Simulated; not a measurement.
Sg III, configuration [Rn] 5f14 6d3 7s1.

Calculated with a radial shooting solver on a logarithmic mesh with Libxc functionals: scalar-relativistic Kohn-Sham, LDA (Slater exchange, Perdew-Wang correlation), spin-polarised, spherical densities, finite nucleus; open shells are filled with parallel spins first (spin-orbit coupling, left out, can overturn this in heavy ions); Fermi nuclear charge, rms radius 5.97 fm (estimated from 0.836 A^(1/3) + 0.57 fm); hard spherical wall at 2 bohr.

Energy parts (eV):
total: -1099878.22
kinetic: 1395108.83
electron-nucleus: -2881477.64
Hartree: 402787.18
exchange-correlation: -16296.59

Orbitals (lengths in bohr, moments of r in powers of bohr; r(90%) holds 90 % of the orbital's charge):
orbital  occ.  eigenvalue (eV)  r(90%)      <r>       <r^4>
1s up       1        -165538.2  0.0205  0.01088   8.816e-08
1s down     1        -165538.0  0.0205  0.01088   8.816e-08
2s up       1        -32779.70  0.0719  0.04561  0.00001115
2s down     1        -32779.34  0.0719  0.04561  0.00001115
2p up       3        -25555.11  0.0734  0.04467  0.00001217
2p down     3        -25554.78  0.0734  0.04467  0.00001217
3s up       1        -8611.747   0.175   0.1184   0.0003937
3s down     1        -8611.527   0.175   0.1184   0.0003937
3p up       3        -6666.602   0.189   0.1263   0.0005387
3p down     3        -6666.380   0.189   0.1263   0.0005387
3d up       5        -5339.777   0.179   0.1160   0.0004275
3d down     5        -5339.494   0.179   0.1160   0.0004275
4s up       1        -2347.427   0.362   0.2533    0.007473
4s down     1        -2347.080   0.362   0.2533    0.007473
4p up       3        -1716.491   0.403   0.2799     0.01144
4p down     3        -1716.138   0.403   0.2799     0.01144
4d up       5        -1211.439   0.426   0.2890     0.01396
4d down     5        -1211.046   0.426   0.2890     0.01395
4f up       7        -720.4310   0.422   0.2766     0.01334
4f down     7        -720.0523   0.422   0.2766     0.01333
5s up       1        -544.7454   0.714   0.5069      0.1151
5s down     1        -544.0250   0.714   0.5069      0.1151
5p up       3        -338.9536   0.827   0.5823      0.2062
5p down     3        -338.2366   0.827   0.5822      0.2059
5d up       5        -162.0167   0.973   0.6699      0.3868
5d down     5        -161.2109   0.971   0.6691      0.3839
6s up       1         -66.5999    1.45    1.051       1.888
6s down     1         -64.5900    1.44    1.047       1.864
6p up       3         -10.8137    1.57    1.172       2.752
6p down     3          -8.1916    1.57    1.168       2.726
5f up       7          -1.3405    1.29   0.8481       1.035
5f down     7          -0.0527    1.28   0.8432       1.012
6d up       3          49.6361    1.64    1.244       3.488
6d down     0          52.6304    1.64    1.242       3.468
7s up       1         112.9836    1.73    1.250       4.126
7s down     0         115.7508    1.73    1.253       4.138
6f up       0         126.3301    1.69    1.212       3.760
6f down     0         129.2202    1.69    1.214       3.764
7p up       0         177.3868    1.74    1.223       4.061
7p down     0         179.9119    1.74    1.225       4.076
7d up       0         252.5001    1.76    1.191       3.907
7d down     0         254.8486    1.76    1.193       3.920

The highest occupied level is 7s up at 112.98 eV. The configuration is held as typed, so some empty levels lie below it. The pressure on the wall is 22900 GPa. The density falls to 0.001 e/bohr^3 at r = 1.97 bohr. The spin density at the nucleus is 7741 e/bohr^3 (1s 20, 2s -6, 3s 4, 4s 5, 5s -1, 6s -104, 7s 7822). Spin moment in Bohr magnetons: 4.

The run behind this took 0.31 s on one thread (processor not recorded).
